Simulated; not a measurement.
Values are calculated unless marked as measured or tabulated.
All-electron atom: I4+ in [Kr] 4d10 5s2 5p1. Level of theory: Dirac Kohn-Sham, RPBE, spin-unpolarised, spherical densities, finite nucleus; open shells fill j = l - 1/2 first; Fermi nuclear charge, rms radius 4.75 fm (a radial shooting solver on a logarithmic mesh with Libxc functionals).

Normalised radial functions P(r) = r R(r) (large component), r in bohr:

r,4s1/2,5s1/2,5p1/2
0.002314,0.1298,0.0531,0.0037
0.003112,0.1628,0.0666,0.0056
0.004183,0.2006,0.0821,0.0087
0.005624,0.2414,0.0988,0.0134
0.007562,0.2805,0.1148,0.0209
0.01017,0.3098,0.1268,0.0324
0.01378,0.3156,0.1291,0.0501
0.01853,0.2788,0.1140,0.0749
0.02491,0.1801,0.0734,0.1074
0.03349,0.0082,0.0029,0.1447
0.04502,-0.2202,-0.0907,0.1771
0.06053,-0.4368,-0.1790,0.1851
0.08203,-0.5140,-0.2091,0.1397
0.1103,-0.3115,-0.1234,0.0240
0.1483,0.1700,0.0760,-0.1406
0.1994,0.6682,0.2754,-0.2657
0.268,0.7255,0.2785,-0.2259
0.3604,0.0962,-0.0087,0.0251
0.4884,-0.8718,-0.3882,0.3408
0.6566,-1.3674,-0.4299,0.4063
0.8828,-1.1136,0.0126,0.0808
1.187,-0.5438,0.6090,-0.4420
1.596,-0.1568,0.8889,-0.7959
2.163,-0.0228,0.6998,-0.7557
2.908,-0.0015,0.3267,-0.4396
3.909,0.0000,0.0855,-0.1518
5.256,0.0000,0.0103,-0.0260
7.067,0.0000,0.0005,-0.0018
9.501,0.0000,0.0000,0.0000

4s1/2: eigenvalue -225.33 eV, 3 radial nodes at r = 0.0339, 0.135, 0.372 bohr, <r> = 0.739 bohr, 90 % of the charge inside 1.07 bohr. 5s1/2: eigenvalue -57.180 eV, 4 radial nodes at r = 0.0338, 0.134, 0.358, 0.877 bohr, <r> = 1.79 bohr, 90 % of the charge inside 2.55 bohr. 5p1/2: eigenvalue -45.497 eV, 3 radial nodes at r = 0.116, 0.352, 0.926 bohr, <r> = 2.00 bohr, 90 % of the charge inside 2.87 bohr.

The run behind this needed 0.17 s of wall time on one thread of Arm Neoverse N1. The host was shared, so the time is rough.
